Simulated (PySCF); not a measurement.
# Electron correlation in At²⁺ (astatine, charge +2)

[Xe] 4f14 5d10 6s2 6p3, high-spin 4S determinant. Computed with PySCF 2.14 in ANO-RCC-VTZP, with scalar relativity by spin-free X2C-1e. Frozen: [Kr] 4d10 4f14; 23 electrons correlated.

| level | correlation energy (mhartree) |
| --- | --- |
| CCSD | -621.24 |
| (T) | -13.78 |
| CCSD(T) | -635.02 |

Diagnostics: T1 = 0.0036, D1 = 0.0133, largest double amplitude 0.035.

Spin-orbit coupling is strong in this species (close to jj coupling), so the high-spin LS determinant is a model state, not a physical level.

Cost of the coupled-cluster step: roughly 40 core-seconds, for 23 correlated electrons.

Spin-orbit coupling is strong in this species, so the high-spin LS determinant is a model state.
